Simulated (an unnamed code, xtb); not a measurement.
Final energies of HOSi (drawn as O=[SiH]), multiplicity 2 in kcal/mol relative to the start "bond Si2-H3 stretched by 0.9 A", each level at its own relaxed geometry (xtb for GFN2-xTB, else the unnamed code in def2-TZVP; correlated levels with the program's default frozen cores; the unnamed code runs unrestricted). A star marks a level that ends at another structure (bonds, symmetry or shape) than CCSD(T). A few starts can't show that the lowest structure is among them.

GFN2-xTB has no spin polarisation.

The structure taken as zero, at frozen-core CCSD(T)/def2-TZVP:

```xyz
3

O      1.3335    -0.2044     0.0244
Si    -0.0245     0.5105     0.0005
H     -1.3091    -0.3062    -0.0250
```
Charge 0, spin multiplicity 2.

Some of these ends are very flat (a mode under 20 cm⁻¹), so their symmetry is not resolved and earns no star.

```json
[
 {"start": "bond Si2-H3 stretched by 0.9 A", "ends at CCSD(T) as": "same bonds (Cs)", "GFN2-xTB": "0.0", "HF": "0.0", "r2SCAN0": "0.0", "MP2": "0.0", "CCSD(T)": "0.0"},
 {"start": "every atom displaced at random, sigma 0.20 A", "ends at CCSD(T) as": "same bonds (Cs); against the zero: nearly the same geometry", "GFN2-xTB": "0.0", "HF": "4.1*", "r2SCAN0": "0.0", "MP2": "0.0", "CCSD(T)": "0.0"},
 {"start": "positions of O1 and Si2 exchanged", "ends at CCSD(T) as": "separated OSi + H (closest contact O···H 3.7 Å) (Cs)", "GFN2-xTB": "25.4*", "HF": "19.4", "r2SCAN0": "-9.9*", "MP2": "19.5", "CCSD(T)": "22.4"}
]
```

* every atom displaced at random, sigma 0.20 A, HF: same bonds (Cs); against CCSD(T): O–Si 1.60 against 1.53 Å; sorted bond angles differing by up to 24°, perhaps another electronic state.
* positions of O1 and Si2 exchanged, GFN2-xTB: lost Si–H; formed O–H (bonds: 1 H–O, 1 O–Si) (Cs).
* positions of O1 and Si2 exchanged, r2SCAN0: lost Si–H; formed O–H (bonds: 1 H–O, 1 O–Si) (Cs).

positions of O1 and Si2 exchanged at HF: Separated OSi + H as at CCSD(T) (closest contact O···H 4.4 Å), with the shorter bond usual for HF (O–Si 1.48 against 1.52 Å).
positions of O1 and Si2 exchanged at CCSD(T): Which piece holds the spin is not read from the run.
positions of O1 and Si2 exchanged at CCSD(T): Distances between the pieces and their soft modes are only loosely converged.
